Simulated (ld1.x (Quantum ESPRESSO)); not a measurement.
The numbers below are computed, except where a source is named.
Pseudopotentials across the periodic table

Generated with ld1.x 7.5 (TM, RRKJ, ultrasoft, PAW), atompaw 4.2 or ONCVPSP 4.0.1. The cutoff is in Ry: for ld1.x and atompaw files where the sum of valence levels is converged to 10 mRy in a Bessel basis, for ONCV files where the hardest occupied wave has 1 mHa per electron of residual kinetic energy. The error is the largest all-electron minus pseudo excitation energy over each file’s own test configurations (ionisations up to +4, promotions, holes and added fractions of an electron), all of which were solved. The labels leave out finer settings (local radius, basis sizes, second energies), which also bear on the numbers. Spin-polarised tests are not counted. The rows are a selection from randomly drawn settings: files with unsolved tests, undetermined cutoffs or missed reference levels are left out.

| element | potential | cutoff (Ry) | largest error (meV) | bound ghosts |
| --- | --- | --- | --- | --- |
| C | TM, LDA (PZ), scalar-relativistic, rc 1.10/2.10 (sp), local smoothed, core correction yes, reference 2s2 2p2 | 35 | +548 | none |
| O | TM semilocal, LDA (PZ), scalar-relativistic, rc 0.75/1.30/1.20 (spd), local p, core correction yes, reference 2s2 2p4 | 90 | +1394 | none |
| Al | ultrasoft, PBEsol, scalar-relativistic, rc 2.30/2.60 (sp), local smoothed, core correction no, reference 3s1.5 3p1.5 | 6 | -3.0 | none |
| Mn | TM, BLYP, scalar-relativistic, rc 1.90/2.95/1.05 (spd), local smoothed, core correction yes, reference 3d5 4s0.5 4p0 | 180 | -354 | none |
| Zn | RRKJ, PBE, scalar-relativistic, rc 1.00/0.85/1.35 (spd), local s, core correction yes, reference 3s2 3p6 3d9 4s0 4p0 | 180 | +1928 | none |
| Te | TM, PBE, scalar-relativistic, rc 1.60/2.05/1.35 (spd), local s, core correction no, reference 4d10 5s2 5p3.5 | 100 | -391 | none |
| Ce | TM, revPBE, scalar-relativistic, rc 2.95/4.20/3.70/4.45 (spdf), local s, core correction no, reference 5d1 6s2 6p0 | 10 | +254 | none |
| Pt | TM semilocal, PBE, scalar-relativistic, rc 2.15/2.95/1.50 (spd), local p, core correction no, reference 5d9 6s0.75 6p0.25 | 40 | -30 | none |
| Am | TM, PBE, scalar-relativistic, rc 3.22/4.20/2.15 (spd), local s, core correction yes, reference 6d1 7s1 7p0 | 10 | -56 | none |

(1) Fill in the row for Al: PAW, PBEsol, scalar-relativistic, rc 2.25/1.85/1.75 (spd), local smoothed, core correction yes, reference 3s2 3p1.

## Answers

(1) cutoff 6 Ry, largest error -22 meV, bound ghosts: none.

Cost: 10 timed runs behind this needed 0.89 to 2.7 s of wall time each (median 1.8 s), on one thread (processor not recorded).
